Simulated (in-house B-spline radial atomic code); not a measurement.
Successive ionisation energies of americium; each step leads to the configuration of the next row (after the last: bare). NIST's values go from ground level to ground level; the uncertainty of those that are theory runs from under 0.1 % in few-electron ions to several per cent in heavy many-electron ones. Computed with a radial B-spline atomic code at the basis-set limit: non-relativistic Hartree-Fock, average of the configuration, point nuclei.

This level leaves out relativity, spin-orbit splitting included, which matters for heavy ions.

```json
{"ion": "Am84+", "configuration": "[Ne] 3s1", "ionisation energy (eV)": "11480.8", "tabulated value (eV)": "13190", "tabulated kind": "tabulated theory", "computed minus tabulated (eV)": "-1709", "highest orbital": "3s", "largest mean radius (bohr)": "0.15151"}
{"ion": "Am85+", "configuration": "[He] 2s2 2p6", "ionisation energy (eV)": "26585.7", "tabulated value (eV)": "27110", "tabulated kind": "tabulated theory", "computed minus tabulated (eV)": "-524", "highest orbital": "2p", "largest mean radius (bohr)": "0.065422"}
{"ion": "Am86+", "configuration": "[He] 2s2 2p5", "ionisation energy (eV)": "27012.7", "tabulated value (eV)": "27550", "tabulated kind": "tabulated theory", "computed minus tabulated (eV)": "-537", "highest orbital": "2p", "largest mean radius (bohr)": "0.065212"}
{"ion": "Am87+", "configuration": "[He] 2s2 2p4", "ionisation energy (eV)": "?", "tabulated value (eV)": "?", "tabulated kind": "tabulated theory", "computed minus tabulated (eV)": "?", "highest orbital": "?", "largest mean radius (bohr)": "?"}
{"ion": "Am88+", "configuration": "[He] 2s2 2p3", "ionisation energy (eV)": "?", "tabulated value (eV)": "?", "tabulated kind": "tabulated theory", "computed minus tabulated (eV)": "?", "highest orbital": "?", "largest mean radius (bohr)": "?"}
{"ion": "Am89+", "configuration": "[He] 2s2 2p2", "ionisation energy (eV)": "28310.7", "tabulated value (eV)": "33700", "tabulated kind": "tabulated theory", "computed minus tabulated (eV)": "-5389", "highest orbital": "2p", "largest mean radius (bohr)": "0.064591"}
{"ion": "Am90+", "configuration": "[He] 2s2 2p1", "ionisation energy (eV)": "?", "tabulated value (eV)": "?", "tabulated kind": "tabulated theory", "computed minus tabulated (eV)": "?", "highest orbital": "?", "largest mean radius (bohr)": "?"}
{"ion": "Am91+", "configuration": "[He] 2s2", "ionisation energy (eV)": "29293.0", "tabulated value (eV)": "35100", "tabulated kind": "tabulated theory", "computed minus tabulated (eV)": "-5807", "highest orbital": "2s", "largest mean radius (bohr)": "0.064183"}
{"ion": "Am92+", "configuration": "[He] 2s1", "ionisation energy (eV)": "29676.1", "tabulated value (eV)": "35549.4", "tabulated kind": "tabulated theory", "computed minus tabulated (eV)": "-5873", "highest orbital": "2s", "largest mean radius (bohr)": "0.063995"}
{"ion": "Am93+", "configuration": "1s2", "ionisation energy (eV)": "121178.7", "tabulated value (eV)": "139769.5", "tabulated kind": "tabulated theory", "computed minus tabulated (eV)": "-18591", "highest orbital": "1s", "largest mean radius (bohr)": "0.015852"}
{"ion": "Am94+", "configuration": "1s1", "ionisation energy (eV)": "122791.4", "tabulated value (eV)": "142153.5", "tabulated kind": "tabulated theory", "computed minus tabulated (eV)": "-19362", "highest orbital": "1s", "largest mean radius (bohr)": "0.015789"}
```

Q: Fill in the row of Am87+.

A: ionisation energy (eV): 27442.6; tabulated value (eV): 28040; computed minus tabulated (eV): -597; highest orbital: 2p; largest mean radius (bohr): 0.065004.

Q: Fill in the row of Am88+.

A: ionisation energy (eV): 27875.3; tabulated value (eV): 28500; computed minus tabulated (eV): -625; highest orbital: 2p; largest mean radius (bohr): 0.064797.

Q: Fill in the row of Am90+.

A: ionisation energy (eV): 28748.9; tabulated value (eV): 34300; computed minus tabulated (eV): -5551; highest orbital: 2p; largest mean radius (bohr): 0.064387.

Q: Where is the largest jump?

A: From Am92+ to Am93+, by a factor of 4.08 (29676 to 121180 eV); the highest orbital goes from 2s to 1s.

Cost: 11 timed runs behind this needed 0.01 to 0.05 s of wall time each (median 0.03 s), on one thread (processor not recorded).
